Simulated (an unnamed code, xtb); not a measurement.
One start relaxed at several levels (xtb for GFN2-xTB, else the unnamed code in def2-TZVP; the unnamed code runs restricted): AlBCl4, start arrangement: direct bond, ends eclipsed.

```xyz
6

Al    -0.2977    -0.6310    -0.6642
B      0.3358     0.7118     0.7493
Cl    -0.7442     0.0593    -2.7371
Cl    -0.5403    -2.7821    -0.1289
Cl     0.5382     2.5061     0.3028
Cl     0.7082     0.1360     2.4782
```
Charge 0, spin multiplicity 1.

Bonds are judged by distance (1.2 times the sum of covalent radii, 1.32 for bridging hydrogen, 1.5 where pieces are held stiffly; atoms across a flat four-ring of two O, N, S or halogen bridges, and doubly bridged s-block atoms, are not joined).

```
level                                                       first stationary point  lowering from it (kcal/mol)                                                                                                                          final structure  point group  Al–B bonds (Å)  Al–Cl bonds (Å)  B–Cl bonds (Å)  lowest mode (cm⁻¹)  rough cost (core-s, shared machine)
-----------  ---------------------------------------------------------------------  ---------------------------  ---------------------------------------------------------------------------------------------------------------------------------------  -----------  --------------  ---------------  --------------  ------------------  -----------------------------------
GFN2-xTB                                                                   minimum                          0.0  network as at the start; planar, 5 bonds (1 Al with 3 neighbours, 1 B with 3 neighbours, 4 Cl with 1 neighbour) Cl[B](Cl)[Al]([Cl])[Cl]          C2v           2.109            2.029           1.716                  25                                    -
PBE0-D3(BJ)  very flat (lowest mode 4i cm⁻¹; minimum or saddle point not resolved)                          0.0  network as at the start; planar, 5 bonds (1 Al with 3 neighbours, 1 B with 3 neighbours, 4 Cl with 1 neighbour) Cl[B](Cl)[Al]([Cl])[Cl]          C2v             [?]              [?]             [?]                  4i                                  200
```

**Question.** Estimate the withheld PBE0-D3(BJ) entries.

**Answer.** 
- PBE0-D3(BJ), Al–B bonds (Å): 2.123
- PBE0-D3(BJ), Al–Cl bonds (Å): 2.086
- PBE0-D3(BJ), B–Cl bonds (Å): 1.741

GFN2-xTB: Another start of this set ends 0.19 kcal/mol lower at this level (three-dimensional, 6 bonds (1 Al with 4 neighbours, 1 B with 3 neighbours, 3 Cl with 1 neighbour, 1 Cl with 2 neighbours); Cs).
PBE0-D3(BJ): Another start of this set ends 0.19 kcal/mol lower at this level (three-dimensional, 5 bonds (1 Al with 3 neighbours, 1 B with 3 neighbours, 4 Cl with 1 neighbour); that end against this one: another conformation, Cl–Al–B–Cl torsions 90° against 0/180°; C2v).
